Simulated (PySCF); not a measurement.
Structure problem from calculated spectra and properties.

Formula: C6H6FNO2.

* NMR, other nuclei: isotropic shieldings of nuclei other than C and H, by class: -41 (1 N), -26 (1 O), 224 (1 O), 290 (1 F) ppm [GIAO PBE0/pcSseg-1]
* 1H NMR: chemical shifts (computed TMS as zero) by class: 8.19 (1 H), 6.63 (1 H), 6.62 (1 H), 4.89 (3 H) ppm [GIAO PBE0/pcSseg-1]
* UV, strongest line: among the 6 lowest singlet transitions: S6 at 5.83 eV (213 nm, f = 0.181) [TDDFT PBE0/def2-SVPD]
* 13C NMR: chemical shifts (computed TMS as zero) by class: 167.6 (1 C), 164.2 (1 C), 147.6 (1 C), 111.2 (1 C), 109.1 (1 C), 61.9 (1 C) ppm [GIAO PBE0/pcSseg-1]
* Dipole: 1.12 D [PBE0/def2-SVPD]
* Triplet: lowest triplet excitation (Tamm–Dancoff): 2.77 eV [TDA PBE0/def2-SVPD]
* Rotational structure: rotational constants A, B, C: 2.775, 0.991, 0.734 GHz [GFN2-xTB]
* UV, first state: lowest singlet excitation: 4.07 eV (305 nm, f = 0.051) [TDDFT PBE0/def2-SVPD]

The electronic properties come from PySCF, for the isolated species, density fitting. Levels stand in brackets. NMR shifts are as computed; neighbouring signals can stand in another order in a measured spectrum. One conformer (not necessarily the lowest) at the GFN2-xTB geometry, without solvent, vibrations or thermal averaging. GFN2-xTB frequencies show an imaginary mode (34i cm⁻¹), so this geometry is no minimum at that level. NMR values are class means; diastereotopic atoms form classes of their own.

Problem. Propose a structure and show how it fits.

Solution. Numbering: `[CH3:1][O:2][c:3]1[cH:4][c:5]([F:6])[cH:7][cH:8][n+:9]1[O-:10]`. Its formula, C6H6FNO2, gives 4 degrees of unsaturation: 1 ring and 3 π bonds in the structure found (Kekulé form). 6 carbons fall into 6 classes; from least to most shielded: aromatic C–F carbon [C5] (167.6 ppm), aromatic carbon bearing oxygen [C3] (164.2 ppm), aromatic CH next to a ring nitrogen [C8] (147.6 ppm), aromatic CH carbon [C7] (111.2 ppm), aromatic CH carbon [C4] (109.1 ppm), methoxy carbon [C1] (61.9 ppm). Hydrogen classes from least to most shielded: 1 H on an aromatic CH next to a ring nitrogen, C8 (8.19 ppm), 1 H on an aromatic CH carbon, C4 (6.63 ppm), 1 H on an aromatic CH carbon, C7 (6.62 ppm), 3 H on a methoxy carbon, C1 (4.89 ppm, a mean of values up to 1.6 ppm apart in this geometry). The other shieldings belong to: -41 ppm, N-oxide nitrogen [N9]; -26 ppm, N-oxide oxygen [O10]; 224 ppm, aryl ether oxygen [O2]; 290 ppm, aryl fluorine [F6]. The optimised geometry has point group Cs and is an asymmetric top. Structure: `COC1=[N+]([O-])C=CC(F)=C1`. Computed isomers that give other values at the same levels: `N#C[C@@H]1OC[C@@]12CO[C@H]2F` (13C chemical shifts (computed TMS as zero) by class: 119.7 (1 C), 119.4 (1 C), 80.5 (1 C), 78.8 (1 C), 71.3 (1 C), 50.8 (1 C) ppm); `N#C[C@@H]1OC[C@]12CO[C@@H]2F` (13C chemical shifts (computed TMS as zero) by class: 120.5 (1 C), 119.4 (1 C), 77.7 (1 C), 76.4 (1 C), 69.7 (1 C), 51.9 (1 C) ppm); `O=CN[C@@H]1C=COC=C1F` (13C chemical shifts (computed TMS as zero) by class: 159.4 (1 C), 157.6 (1 C), 148.9 (1 C), 137.4 (1 C), 110.2 (1 C), 41.4 (1 C) ppm). The assignments are read from this structure; whether some other isomer fits the data as well wasn't checked.

Shape of the structure used: `[CH3:1][O:2][c:3]1[cH:4][c:5]([F:6])[cH:7][cH:8][n+:9]1[O-:10]`: C1–O2–C3–C4 180°.

Wall time of the runs with 16 atoms in the input: PBE0/pcSseg-1 NMR shielding (4 runs), 27 to 57 s each; TDDFT PBE0/def2-SVPD, 60 s. They ran on one thread of various Arm Neoverse and Intel Xeon processors (where recorded). The times give a sense of scale, and aren't a controlled comparison. Some hosts were shared with other jobs.
